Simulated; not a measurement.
Pulling on the Si1–H2 bond in H2OSi (SMILES O[SiH]) (multiplicity 1 held, fragments rigid). Energies count from the point at 1.545 Å.
Geometry at that point (charge 0, multiplicity 1):
```xyz
4

Si    -0.37783    -0.33484     0.39442
H     -1.53700    -0.16844    -0.61414
O      0.78278     0.49643    -0.45047
H      0.56442     0.88475    -1.30394
```

Restricted levels (R-, RO-) in cc, def2 and unpolarised 6-31G sets keep to the state of the molecule at rest. Unrestricted levels (U-) break spin symmetry where that is lower. Active spaces are followed from a long bond inwards. Levels need not reach the same state.

Frozen-core correlation.

Codes used: unnamed code (Gaussian orbitals).

| level | energy at R = 4.946 Å (kcal/mol) |
|---|---|
| R-SCS-MP2/cc-pV(D+d)Z | ? |
| R-CCSD/cc-pV(D+d)Z | 83.68 |
| U-CCSD/cc-pV(D+d)Z | 74.15 |
| R-CCSD(T)/cc-pV(D+d)Z | 55.73 |
| U-CCSD(T)/cc-pV(D+d)Z | 74.33 |
| CASSCF(2,2)/cc-pV(D+d)Z | 68.78 |
| SC-NEVPT2 on CASSCF(2,2)/cc-pV(D+d)Z | 69.94 |
| FIC-NEVPT4(SD) on CASSCF(2,2)/cc-pV(D+d)Z | ? |
| FIC-MRCISD+Q on CASSCF(2,2)/cc-pV(D+d)Z | 74.14 |

At this distance restricted coupled cluster has broken down: R-CCSD ends too high and R-CCSD(T) falls far too low, which is a failure of the method on a closed-shell reference and not the bond's true energy.

Q: Complete the blanks.

A: 
- R-SCS-MP2/cc-pV(D+d)Z, energy at R = 4.946 Å (kcal/mol): 99.07
- FIC-NEVPT4(SD) on CASSCF(2,2)/cc-pV(D+d)Z, energy at R = 4.946 Å (kcal/mol): 72.62

Doubts at one or more of the structures used: a restricted determinant that unrestricted orbitals would lower (R-SCS-MP2/cc-pV(D+d)Z, R-CCSD/cc-pV(D+d)Z, R-CCSD(T)/cc-pV(D+d)Z); other coupled-cluster roots lie near (R-CCSD/cc-pV(D+d)Z, R-CCSD(T)/cc-pV(D+d)Z); T1 above 0.05 (R-CCSD/cc-pV(D+d)Z, R-CCSD(T)/cc-pV(D+d)Z); a spin-contaminated determinant (U-CCSD/cc-pV(D+d)Z, U-CCSD(T)/cc-pV(D+d)Z).

The program is an electronic-structure code.
